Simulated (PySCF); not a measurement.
Singlet and triplet states: CXY, Y = silyl. Isolated molecules, 0 K electronic values unless said otherwise. Strings in code marks are SMILES.

Calculation: PBE0-D3(BJ)/def2-TZVP in PySCF. In the formyl singlet the oxygen leans over towards the carbene carbon, giving a partly bridged, oxirene-like structure rather than the open one its SMILES shows; the formyl triplet is open.

| species | highest occupied spin orbital (eV) | dipole moment (D) |
|---|---|---|
| X = silyl, multiplicity 3 (`[SiH3][C][SiH3]`) | -7.29 | 0.00 |
| X = cyano, multiplicity 3 (`N#C[C][SiH3]`) | -7.88 | 3.40 |
| X = boryl, multiplicity 3 (`B[C][SiH3]`) | -6.68 | 0.67 |
| X = ethynyl, multiplicity 3 (`C([C][SiH3])#C`) | -6.63 | 0.65 |
| X = mercapto, multiplicity 1 (`[SiH3][C]S`) | – | 1.60 |
| X = mercapto, multiplicity 3 (`S[C][SiH3]`) | -5.92 | 1.05 |
| X = vinyl, multiplicity 3 (`C=C[C][SiH3]`) | -6.25 | 0.87 |
| X = formyl, multiplicity 1 (`O=C[C][SiH3]`) | – | 2.01 |
| X = formyl, multiplicity 3 (`O=C[C][SiH3]`) | -7.71 | 3.05 |
| X = isocyano, multiplicity 3 (`[C-]#[N+][C][SiH3]`) | -7.03 | 3.42 |
| X = AlH2, multiplicity 3 (`[SiH3][C][AlH2]`) | -7.12 | 0.10 |
| X = H, multiplicity 3 (`[CH][SiH3]`) | -7.25 | 0.54 |
